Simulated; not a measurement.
Results at the PBE0-D4/def2-TZVP geometry: size of the dipole moment (B3LYP/def2-TZVPP) 1.45 D; LUMO energy (PBE/def2-TZVPP) -1.19 eV; LUMO energy (B3LYP/def2-TZVPP) -0.54 eV.

Each molecule was computed in one conformer, which needn't be the lowest.

(1) Which molecule gave them?
A. `[AlH2][O]CCCl`
B. `N#COBO`
C. `[CH3][Al]([OH])[CH2]Cl`
D. `O[Si@@H](F)[C@@H]1CO1`

## Answers

(1) C. The others give `[AlH2][O]CCCl`: 1.46, -1.98, -1.44; `N#COBO`: 5.08, -1.59, -0.84; `O[Si@@H](F)[C@@H]1CO1`: 2.50, -0.66, 0.01.

B3LYP here is the variant with VWN-RPA as its local correlation; programs differ in this.

Wall times of runs on species here: PBE0-D4/def2-TZVP vibrational analysis (2 runs), 87 s to 3.1 min each. They ran on 2 to 4 threads of Arm Neoverse V1. Shared hosts; development build.
